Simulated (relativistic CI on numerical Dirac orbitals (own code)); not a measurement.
# Og95+: computed level list

Calculated at this level of theory: Dirac-Coulomb-Breit CI, KLI orbitals optimised for each configuration, model QED (radiative potential, 1s self-energy scaled to tabulated hydrogen-like ionisation energies up to Z = 110 and extrapolated), unscaled Slater integrals (own radial code, finite nucleus).

CI space (outside the closed core [Ne]): 3s²3p⁶3d⁵, 3s²3p⁵3d⁶, 3s²3p⁴3d⁷, 3s3p⁶3d⁶, 3p⁶3d⁷, 3s²3p⁶3d⁴4s, 3s3p⁵3d⁷, 3s²3p⁶3d⁴4p, 3s²3p⁶3d⁴4d, 3s²3p⁵3d⁵4s, 3s²3p⁶3d³4s², 3s²3p⁶3d⁴4f, 3s²3p⁶3d³4s4d, 3s²3p⁶3d³4p², 3s²3p⁶3d⁴5s, 3s3p⁶3d⁴4s². Levels of other configurations are missing.

The lowest level is 3s²3p⁶3d⁵ ²D5/2, with 30 % of that term; Hund's rules for 3s²3p⁶3d⁵ give ⁶S with J = 5/2, of which the calculation keeps J, while another term leads.

| No. | Configuration | Term | J | E (Ry) | % | Next component (%) | Landé g |
| --- | --- | --- | --- | --- | --- | --- | --- |
| 1 | 3s²3p⁶3d⁵ | ²D | 5/2 | 0.0000 | 30 | 22 ²F | 1.180 |
| 2 | 3s²3p⁶3d⁵ | ⁴P | 5/2 | 44.7849 | 27 | 26 ⁶S | 1.275 |
| 3 | 3s²3p⁶3d⁵ | ²H | 11/2 | 45.7949 | 49 | 26 ²I | 1.060 |
| 4 | 3s²3p⁶3d⁵ | ⁴G | 7/2 | 46.0088 | 28 | 28 ²F | 1.139 |
| 5 | 3s²3p⁶3d⁵ | ⁴D | 3/2 | 46.5402 | 35 | 24 ⁴P | 1.060 |
| 6 | 3s²3p⁶3d⁵ | ²G | 9/2 | 46.8821 | 40 | 22 ⁴F | 1.099 |
| 7 | 3s²3p⁶3d⁵ | ²D | 5/2 | 47.6169 | 45 | 23 ²F | 1.095 |
| 8 | 3s²3p⁶3d⁵ | ²G | 7/2 | 48.1268 | 39 | 38 ²F | 1.032 |
| 9 | 3s²3p⁶3d⁵ | ²S | 1/2 | 48.6582 | 39 | 27 ⁴P | 1.623 |
| 10 | 3s²3p⁶3d⁵ | ²D | 3/2 | 51.1228 | 69 | 13 ⁴F | 0.798 |
| 11 | 3s²3p⁵3d⁶ | ⁴G° | 11/2 | 88.5839 | 44 | 22 ⁶F° | 1.214 |
| 12 | 3s²3p⁵3d⁶ | ²D° | 5/2 | 89.9027 | 32 | 21 ⁴P° | 1.195 |
| 13 | 3s²3p⁵3d⁶ | ⁴F° | 9/2 | 90.0316 | 38 | 27 ²G° | 1.199 |
| 14 | 3s²3p⁵3d⁶ | ⁴D° | 7/2 | 90.6384 | 36 | 27 ²F° | 1.228 |
| 15 | 3s²3p⁶3d⁵ | ⁶S | 5/2 | 90.7805 | 41 | 26 ⁴G | 1.321 |
| 16 | 3s²3p⁶3d⁵ | ⁴G | 11/2 | 91.5092 | 52 | 48 ²I | 1.070 |
| 17 | 3s²3p⁵3d⁶ | ²P° | 1/2 | 91.6638 | 44 | 21 ⁴D° | 1.058 |
| 18 | 3s²3p⁶3d⁵ | ²I | 13/2 | 91.8415 | 100 |  | 1.042 |
| 19 | 3s²3p⁶3d⁵ | ⁴D | 7/2 | 91.8515 | 53 | 43 ⁴G | 1.187 |
| 20 | 3s²3p⁶3d⁵ | ⁴G | 9/2 | 91.9229 | 66 | 33 ²G | 1.118 |
| 21 | 3s²3p⁶3d⁵ | ²F | 5/2 | 93.1460 | 43 | 35 ⁴D | 1.002 |
| 22 | 3s²3p⁶3d⁵ | ⁴D | 1/2 | 93.1506 | 80 | 20 ²S | 0.362 |
| 23 | 3s²3p⁶3d⁵ | ⁴P | 3/2 | 93.2061 | 54 | 36 ⁴F | 1.129 |
| 24 | 3s²3p⁵3d⁶ | ²F° | 7/2 | 93.4032 | 30 | 30 ⁴D° | 1.174 |
| 25 | 3s²3p⁶3d⁵ | ²H | 9/2 | 93.6681 | 55 | 45 ⁴F | 1.067 |
| 26 | 3s²3p⁶3d⁵ | ²G | 7/2 | 93.9451 | 61 | 35 ²F | 0.953 |
| 27 | 3s²3p⁶3d⁵ | ²D | 3/2 | 94.3728 | 80 | 20 ⁴D | 0.843 |
| 28 | 3s²3p⁶3d⁵ | ⁴F | 5/2 | 94.6298 | 67 | 27 ²D | 1.028 |
| 29 | 3s²3p⁵3d⁶ | ²P° | 3/2 | 94.7094 | 37 | 18 ⁴D° | 1.270 |
| 30 | 3s²3p⁶3d⁵ | ²G | 7/2 | 95.2502 | 50 | 30 ²F | 1.000 |

Energies count from the lowest computed level; ° marks odd parity.

The mean weight of the leading LS term, summed over parents, in these 30 levels is 49 %, and that of the leading jj configuration (from the same eigenvectors) 100 %, so jj coupling describes them better and the LS labels are nominal.

At this charge energies of transitions that change n are usually good to better than 1 %, and those within a shell (Δn = 0) to a few per cent.

LS names give the leading component of a level, which can be under half, so a name can repeat, a term be missing and a line seem to break the LS rules.

The run behind this needed 1.4 s of wall time on one thread (processor not recorded).
